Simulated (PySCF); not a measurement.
(3Z)-4-fluoropenta-1,3-diene (C5H7F), SMILES C(/C=C)=C(\C)F. Atoms are numbered in the order given.

```xyz
13

C     -0.2431     2.7744     0.0000
C      0.2650     1.5333     0.0000
C     -0.5325     0.3229     0.0000
C     -0.0236    -0.9190     0.0000
C     -0.7580    -2.2062     0.0000
F      1.3065    -1.0888     0.0000
H     -1.3235     2.9492     0.0000
H      0.4046     3.6538     0.0000
H      1.3511     1.3963     0.0000
H     -1.6217     0.4146     0.0000
H     -0.4869    -2.8029    -0.8863
H     -1.8424    -2.0414     0.0000
H     -0.4869    -2.8029     0.8863
```
Charge 0, spin multiplicity 1.

Geometry optimised at PBE0-D3(BJ)/def2-SVP. The values are those of a single conformer.

These are PBE/def2-TZVP (PySCF) values and carry that method's errors.

ESP charges are fitted to the potential on shells at 1.4 to 2.0 van der Waals radii. Atomic charges (e):

| atom | meta-Löwdin | ESP fit | Mulliken | IAO |
|---|---|---|---|---|
| C1 | -0.27 | -0.52 | … | -0.33 |
| C2 | -0.10 | 0.05 | -0.08 | -0.14 |
| C3 | -0.19 | -0.43 | -0.19 | -0.22 |
| C4 | 0.29 | 0.45 | 0.23 | 0.29 |
| C5 | -0.37 | -0.70 | … | -0.45 |
| F6 | -0.25 | -0.18 | -0.16 | -0.26 |
| H7 | 0.12 | 0.20 | … | 0.14 |
| H8 | 0.12 | 0.19 | … | 0.15 |
| H9 | 0.12 | 0.12 | … | 0.15 |
| H10 | 0.13 | 0.20 | … | 0.15 |
| H11 | 0.14 | 0.21 | 0.13 | 0.17 |
| H12 | 0.14 | 0.19 | 0.13 | 0.16 |
| H13 | 0.14 | 0.21 | 0.13 | 0.17 |

Q: Some entries are withheld; supply them. (An estimate is asked for; the answer gives what the named calculation found.)

A: 
- C1, Mulliken: -0.27
- C5, Mulliken: -0.36
- H7, Mulliken: 0.11
- H8, Mulliken: 0.12
- H9, Mulliken: 0.11
- H10, Mulliken: 0.10

Computed Mayer and Wiberg (Löwdin basis) orders of the bonds:
| bond | Mayer | Wiberg |
|---|---|---|
| C1–C2 | 1.84 | 2.09 |
| C2–C3 | 1.13 | 1.33 |
| C3–C4 | 1.72 | 1.85 |
| C4–C5 | 1.04 | 1.30 |
| C4–F6 | 1.08 | 1.71 |
| C1–H7 | 0.95 | 0.89 |
| C1–H8 | 0.95 | 0.89 |
| C2–H9 | 0.94 | 0.81 |
| C3–H10 | 0.92 | 0.80 |
| C5–H11 | 0.94 | 0.88 |
| C5–H12 | 0.96 | 0.88 |
| C5–H13 | 0.94 | 0.88 |
